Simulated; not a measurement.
Results at the PBE0-D4/def2-TZVP geometry: LUMO energy (ωB97M-V/def2-TZVPP) 2.28 eV; HOMO energy (B3LYP/def2-TZVPP) -6.83 eV; HOMO energy (PBE0/def2-TZVPP) -7.06 eV.

Each molecule was computed in one conformer, which needn't be the lowest.

Question: Which molecule gave them?
A. `S[SiH2][SnH3]`
B. `O[SiH]1BO1`
C. `C=C(Cl)OC`
D. `C/C(Cl)=C\O`

Answer: C. The others give `O[SiH]1BO1`: 0.96, -6.80, -6.99; `S[SiH2][SnH3]`: 1.16, -7.02, -7.23; `C/C(Cl)=C\O`: 2.16, -6.23, -6.44.

B3LYP here is the variant with VWN-RPA as its local correlation; programs differ in this.

Wall times of runs on species here: PBE0-D4/def2-TZVP vibrational analysis (3 runs), 72 s to 2.7 min each. They ran on 2 to 4 threads of Arm Neoverse V1 or Intel Xeon Platinum 8259CL. Shared hosts; development build.
